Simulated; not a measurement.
The hassium ion Hs4+, configuration [Rn] 5f14 6d4. Method: scalar-relativistic Kohn-Sham, PBE, spin-polarised, spherical densities, finite nucleus; open shells are filled with parallel spins first (spin-orbit coupling, left out, can overturn this in heavy ions); Fermi nuclear charge, rms radius 5.97 fm (estimated from 0.836 A^(1/3) + 0.57 fm); computed with a radial shooting solver on a logarithmic mesh with Libxc functionals.

Unscreened Slater integrals over Kohn-Sham orbitals (eV). They are taken over the spin-up orbitals. Empty in this configuration: 7s.

| integral | value |
|---|---|
| F0(6d,6d) | 13.996 |
| F2(6d,6d) | 7.6159 |
| F4(6d,6d) | 5.1543 |
| F0(6d,5f) | 17.245 |
| F2(6d,5f) | 5.3486 |
| F4(6d,5f) | 2.7142 |
| G1(6d,5f) | 2.0361 |
| G3(6d,5f) | 1.7742 |
| G5(6d,5f) | 1.4145 |
| F0(6d,6p) | 15.843 |
| F2(6d,6p) | 7.9296 |
| G1(6d,6p) | 8.9266 |
| G3(6d,6p) | 5.6564 |
| F0(6d,6s) | 16.672 |
| G2(6d,6s) | 4.2404 |
| F0(6d,7s) | 11.857 |
| G2(6d,7s) | 4.1977 |
| F0(5f,5f) | 30.709 |
| F2(5f,5f) | 15.558 |
| F4(5f,5f) | 10.320 |
| F6(5f,5f) | 7.6464 |
| F0(5f,6p) | 22.300 |
| F2(5f,6p) | 9.1666 |
| G2(5f,6p) | 4.7661 |
| G4(5f,6p) | 3.7255 |
| F0(5f,6s) | 26.202 |
| G3(5f,6s) | 7.2262 |
| F0(5f,7s) | 13.517 |
| G3(5f,7s) | 0.74803 |
| F0(6p,6p) | 19.136 |
| F2(6p,6p) | 10.532 |
| F0(6p,6s) | 20.980 |
| G1(6p,6s) | 12.500 |
| F0(6p,7s) | 12.735 |
| G1(6p,7s) | 1.6519 |
| F0(6s,6s) | 23.838 |
| F0(6s,7s) | 13.151 |
| G0(6s,7s) | 0.65283 |
| F0(7s,7s) | 10.713 |

Derived for the open shells (J is the average intra-shell exchange parameter used in DFT+U). 6d: Racah B = F2/49 - 5 F4/441 = 0.09699 eV, C = 35 F4/441 = 0.4091 eV, C/B = 4.22, F4/F2 = 0.677, J = (F2 + F4)/14 = 0.9122 eV.

Time and hardware: the run behind this needed 0.45 s (wall time) on one thread (processor not recorded).
